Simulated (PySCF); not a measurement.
An unknown gives this computed stick spectrum. Method: TDDFT PBE0/def2-SVPD, vertical, gas phase, core orbitals frozen in the response in PySCF. Geometries: GFN2-xTB, one conformer each.

| state | ν̃ (cm⁻¹) | f | main configurations (H = HOMO, L = LUMO) |
| --- | --- | --- | --- |
| S1 | 31840 | 0.0003 | H→L (88%), H-1→L (11%) |
| S2 | 35780 | 0.0001 | H-1→L (88%), H→L (11%) |
| S3 | 43930 | 0.193 | H-2→L (86%) |
| S4 | 55260 | 0.0002 | H-2→L+1 (82%), H-2→L+2 (14%) |
| S5 | 59110 | 0.0005 | H→L+1 (66%), H-1→L+1 (23%) |
| S6 | 60680 | 0.118 | H-3→L (76%), H-1→L+1 (16%) |

Task: Which candidate is it? All have the formula C6H5F3O.
A. `C#C[C@@H](C(C)=O)C(F)(F)F`
B. `CCC#CC(=O)C(F)(F)F`
C. `C(C=C)C(=C=O)C(F)(F)F`

Result: B. Its S1 lies at 3.95 eV; the nearest of the others has S1 at 3.69 eV. S1 is HOMO→LUMO (88%), HOMO-1→LUMO (11%). Löwdin shares by element: HOMO oxygen 54%, carbon 32% or more; LUMO carbon 56% or more, oxygen 29% (atoms not listed hold the other 15%). At the same level the other candidates give, for their lowest levels:
- `C=CCC(=C=O)C(F)(F)F`: 3.69 eV (f 0.001); 5.30 eV (f 0.027); 6.34 eV (f 0.094); 6.76 eV (f 0.031); 7.26 eV (f 0.227); T1 3.30 eV; HOMO -7.56, LUMO -1.84 eV
- `C#C[C@@H](C(C)=O)C(F)(F)F`: 4.41 eV (f 0.003); 6.05 eV (f 0.001); 6.44 eV (f 0.027); 6.61 eV (f 0.001); 7.06 eV (f 0.009); T1 3.79 eV; HOMO -7.91, LUMO -1.35 eV

Conformer computed: `[CH3:1][CH2:2][C:3]#[C:4][C:5](=[O:6])[C:7]([F:8])([F:9])[F:10]`: C4–C5–C7–F8 59°.
Triplets come from the Tamm–Dancoff approximation.

Timing: 3 timed runs behind this (TDDFT PBE0/def2-SVPD; inputs of 15 atoms) took 42 s to 1.7 min of wall time each, on one thread of Arm Neoverse N1 or Intel Xeon at 2.7 GHz (where recorded). Some hosts were shared, so the times are rough.
